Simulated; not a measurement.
Fe19+, 7 electrons, occupied as [He] 2s1 2p3 3s1 (not the ground configuration). Calculated with a radial shooting solver on a logarithmic mesh with Libxc functionals: non-relativistic Kohn-Sham, TPSS, spin-polarised, spherical densities, point nucleus; open shells are filled with parallel spins first; meta-GGA in the generalised Kohn-Sham scheme.

Local quantities along the radius. ELF = 1/(1 + alpha^2) is the electron localisation function; alpha = (tau - tau_W)/tau_unif compares the Pauli kinetic energy density with that of the uniform gas (summed over spins).

```
   r/bohr * ELF (the largest magnitude, 1, reaches the edge; | marks zero)
 0.002403 |                                                      *
 0.003006 |                                                      *
 0.003731 |                                                      *
  0.00463 |                                                      *
 0.005793 |                                                      *
  0.00719 |                                                      *
 0.008995 |                                                      *
  0.01116 |                                                      *
  0.01385 |                                                      *
  0.01733 |                                                      *
  0.02151 |                                                      *
   0.0267 |                                                      *
   0.0334 |                                                      *
  0.04146 |                                                     *
  0.05145 |                                                  *
  0.06437 |                                         *
  0.07989 |                         *
  0.09995 |                  *
    0.124 |                          *
    0.154 |                                       *
   0.1926 |                                              *
    0.239 |                                              *
   0.2967 |                                     *
   0.3712 |          *
   0.4606 |     *
   0.5717 |                            *
   0.7153 |                                                    *
   0.8877 |                                                      *
    1.111 |                                                      *
    1.378 |                                                      *
    1.711 |                                                      *
```

On this mesh the ELF has minima near r = 0.100, 0.41 bohr, which separate the shells, and maxima near 0.21 (0.87).

Timing: the run behind this took 0.13 s of wall time on one thread (processor not recorded).
